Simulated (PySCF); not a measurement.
Isomers of C6H7F3NP, mass 181.027 u with the commonest isotopes. Method used: PBE0/pcSseg-1 in PySCF (dipole) on a GFN2-xTB geometry, gas phase. One conformer each, none proved a minimum here; rigid rotors.

Problem. Order these by dipole moment, smallest first.
A. `[CH2:1]=[CH:2][P:3]([CH2:4][C:5]#[N:6])[CH2:7][C:8]([F:9])([F:10])[F:11]` with C1–C2–P3–C4 35°, C2–P3–C4–C5 -80°, C2–P3–C7–C8 170°
B. `[CH2:1]=[CH:2][P:3]([CH2:4][CH2:5][C:6]#[N:7])[C:8]([F:9])([F:10])[F:11]` with C1–C2–P3–C4 -35°, C2–P3–C4–C5 -168°, P3–C4–C5–C6 -170°
C. `[CH3:1][CH2:2][n:3]1[cH:4][p:5][c:6]([C:7]([F:8])([F:9])[F:10])[cH:11]1` with C1–C2–N3–C4 -87°
D. `[CH3:1][P:2]([n:3]1[cH:4][cH:5][cH:6][cH:7]1)[C:8]([F:9])([F:10])[F:11]` with C1–P2–N3–C4 141°

Solution. D (2.18 D), B (3.29 D), A (4.33 D), C (6.21 D).

Problem. Order these by rotational constant A, largest first.
A. `[CH2:1]=[CH:2][P:3]([CH2:4][CH2:5][C:6]#[N:7])[C:8]([F:9])([F:10])[F:11]` with C1–C2–P3–C4 -35°, C2–P3–C4–C5 -168°, P3–C4–C5–C6 -170°
B. `[CH2:1]=[CH:2][P:3]([CH2:4][C:5]#[N:6])[CH2:7][C:8]([F:9])([F:10])[F:11]` with C1–C2–P3–C4 35°, C2–P3–C4–C5 -80°, C2–P3–C7–C8 170°
C. `[CH3:1][P:2]([n:3]1[cH:4][cH:5][cH:6][cH:7]1)[C:8]([F:9])([F:10])[F:11]` with C1–P2–N3–C4 141°

Solution. C (1774 MHz), B (1698 MHz), A (1288 MHz).

Problem. Order these by radius of gyration √(Σ m r²/M), largest first.
A. `[CH3:1][P:2]([n:3]1[cH:4][cH:5][cH:6][cH:7]1)[C:8]([F:9])([F:10])[F:11]` with C1–P2–N3–C4 141°
B. `[CH2:1]=[CH:2][P:3]([CH2:4][CH2:5][C:6]#[N:7])[C:8]([F:9])([F:10])[F:11]` with C1–C2–P3–C4 -35°, C2–P3–C4–C5 -168°, P3–C4–C5–C6 -170°
C. `[CH2:1]=[CH:2][P:3]([CH2:4][C:5]#[N:6])[CH2:7][C:8]([F:9])([F:10])[F:11]` with C1–C2–P3–C4 35°, C2–P3–C4–C5 -80°, C2–P3–C7–C8 170°
D. `[CH3:1][CH2:2][n:3]1[cH:4][p:5][c:6]([C:7]([F:8])([F:9])[F:10])[cH:11]1` with C1–C2–N3–C4 -87°

Solution. C (2.527 Å), B (2.469 Å), D (2.438 Å), A (2.234 Å).

| SMILES | point group | Ia (u·Å²) | Ib (u·Å²) | Ic (u·Å²) | κ | μa (D) | μb (D) | μc (D) |
| --- | --- | --- | --- | --- | --- | --- | --- | --- |
| CP(n1cccc1)C(F)(F)F | C1 | 284.82 | 736.96 | 785.39 | -0.93 | 0.45 | 2.08 | 0.47 |
| C=CP(CCC#N)C(F)(F)F | C1 | 392.24 | 790.52 | 1024.41 | -0.63 | 2.65 | 1.71 | 0.95 |
| CCn1cpc(C(F)(F)F)c1 | C1 | 284.75 | 856.78 | 1009.92 | -0.86 | 5.98 | 1.53 | 0.67 |
| C=CP(CC#N)CC(F)(F)F | C1 | 297.63 | 924.87 | 1089.19 | -0.87 | 1.32 | 3.17 | 2.63 |

Cost: 4 timed runs behind this (PBE0/pcSseg-1 NMR shielding; inputs of 18 atoms) took 49 s to 3.1 min of wall time each, on one thread of Arm Neoverse V1 (where recorded). Some hosts were shared, so the times are rough.
